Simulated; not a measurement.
Bk+, configuration [Hg] 5f9.5 6p5.5 7s1 (fractional occupations, a model configuration). Calculated with a radial shooting solver on a logarithmic mesh with Libxc functionals: Dirac Kohn-Sham, LDA (Slater exchange, Perdew-Zunger correlation), spin-unpolarised, spherical densities, finite nucleus; open shells are shared between the two j in proportion to 2j + 1; Fermi nuclear charge, rms radius 5.82 fm (estimated from 0.836 A^(1/3) + 0.57 fm).

Unscreened Slater integrals over Kohn-Sham orbitals (cm^-1). Large and small components are both included. Empty in this configuration: 6d3/2.

F0(5f7/2,5f7/2): 157950
F2(5f7/2,5f7/2): 76123
F4(5f7/2,5f7/2): 49034
F6(5f7/2,5f7/2): 35776
F0(5f7/2,7s1/2): 69226
G3(5f7/2,7s1/2): 4767.0
F0(5f7/2,5f5/2): 160990
F2(5f7/2,5f5/2): 77795
F4(5f7/2,5f5/2): 50177
G2(5f7/2,5f5/2): 77680
G4(5f7/2,5f5/2): 50119
G6(5f7/2,5f5/2): 36594
F0(5f7/2,6p3/2): 125700
F2(5f7/2,6p3/2): 54530
G2(5f7/2,6p3/2): 36785
G4(5f7/2,6p3/2): 26699
F0(5f7/2,6d3/2): 86379
F2(5f7/2,6d3/2): 26850
G3(5f7/2,6d3/2): 12389
G5(5f7/2,6d3/2): 9057.4
F0(7s1/2,7s1/2): 55107
F0(7s1/2,5f5/2): 69496
G3(7s1/2,5f5/2): 4336.5
F0(7s1/2,6p3/2): 67013
G1(7s1/2,6p3/2): 8721.5
F0(7s1/2,6d3/2): 59920
G2(7s1/2,6d3/2): 24347
F0(5f5/2,5f5/2): 164190
F2(5f5/2,5f5/2): 79629
F4(5f5/2,5f5/2): 51448
F0(5f5/2,6p3/2): 127160
F2(5f5/2,6p3/2): 54216
G2(5f5/2,6p3/2): 35298
G4(5f5/2,6p3/2): 25824
F0(5f5/2,6d3/2): 86887
F2(5f5/2,6d3/2): 26080
G1(5f5/2,6d3/2): 16174
G3(5f5/2,6d3/2): 11432
F0(6p3/2,6p3/2): 111860
F2(6p3/2,6p3/2): 60785
F0(6p3/2,6d3/2): 82355
F2(6p3/2,6d3/2): 37442
G1(6p3/2,6d3/2): 41609
G3(6p3/2,6d3/2): 25584
F0(6d3/2,6d3/2): 68544
F2(6d3/2,6d3/2): 35078

Timing: the run behind this needed 0.22 s of wall time on one thread of AMD EPYC 7R43. The host was shared with other jobs.
